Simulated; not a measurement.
The tellurium ion Te29+, 23 electrons, occupied as [Ar] 3d5 (the NIST ground configuration). Calculated with a radial shooting solver on a logarithmic mesh with Libxc functionals: scalar-relativistic Kohn-Sham, SCAN, spin-polarised, spherical densities, finite nucleus; open shells are filled with parallel spins first (spin-orbit coupling, left out, can overturn this in heavy ions); meta-GGA in the generalised Kohn-Sham scheme; Fermi nuclear charge, rms radius 4.7423 fm.

Radial electron density D(r) = 4 pi r^2 rho(r):

```
   r/bohr * D(r) (the largest magnitude, 84.1, reaches the edge; | marks zero)
 0.002888 |      *
  0.00323 |       *
 0.003613 |         *
 0.004042 |          *
 0.004485 |            *
 0.005016 |              *
  0.00561 |                 *
 0.006275 |                   *
 0.006963 |                      *
 0.007788 |                         *
 0.008711 |                            *
 0.009744 |                               *
  0.01081 |                                  *
  0.01209 |                                     *
  0.01353 |                                       *
  0.01513 |                                         *
  0.01679 |                                          *
  0.01878 |                                           *
    0.021 |                                           *
  0.02349 |                                          *
  0.02607 |                                         *
  0.02916 |                                       *
  0.03261 |                                      *
  0.03648 |                                     *
  0.04047 |                                     *
  0.04527 |                                       *
  0.05063 |                                         *
  0.05664 |                                             *
  0.06284 |                                                *
  0.07029 |                                                    *
  0.07862 |                                                      *
  0.08794 |                                                      *
  0.09758 |                                                    *
   0.1091 |                                               *
   0.1221 |                                          *
   0.1365 |                                    *
   0.1515 |                                *
   0.1695 |                             *
   0.1895 |                              *
    0.212 |                                *
   0.2352 |                                 *
   0.2631 |                                  *
   0.2943 |                               *
   0.3292 |                          *
   0.3653 |                    *
   0.4086 |             *
    0.457 |       *
   0.5111 |   *
   0.5672 | *
   0.6344 |*
   0.7096 *
   0.7936 *
   0.8806 *
    0.985 *
```

D(r) has 3 maxima, at r = 0.0195, 0.0838, 0.253 bohr, and minima at 0.0380, 0.176 bohr, inside which lie 1.98, 11.10 electrons.

Cost: the calculation behind this took 0.1 s of wall time on one thread (processor not recorded).
